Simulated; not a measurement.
Family: cubic cages (RGeO1.5)8. Isolated molecules, 0 K electronic values unless said otherwise. Each species was relaxed from one start; no search for lower structures was made at this level. Multiplicities of some members were assumed.

The LUMO from two functionals at the same geometries (PBE-D3(BJ)/def2-SVP), both: PBE-D3(BJ)/def2-SVP and PBE0-D3(BJ)/def2-SVP.

| species | PBE-D3(BJ)/def2-SVP (eV) | PBE0-D3(BJ)/def2-SVP (eV) |
|---|---|---|
| R = H ((HGeO1.5)8 cube) | -1.76 | -0.88 |
| R = CH3 ((CH3GeO1.5)8 cube) | -1.08 | -0.22 |
| R = C2H5 ((C2H5GeO1.5)8 cube) | -1.22 | -0.39 |
| R = SiH3 ((SiH3GeO1.5)8 cube) | -1.56 | -0.68 |

Over these rows, drawn at random from the members with no instability flagged (it was tested for open shells, ions and some series alone), PBE minus PBE0-D3(BJ): mean -0.86 eV, from -0.88 eV to -0.83 eV.
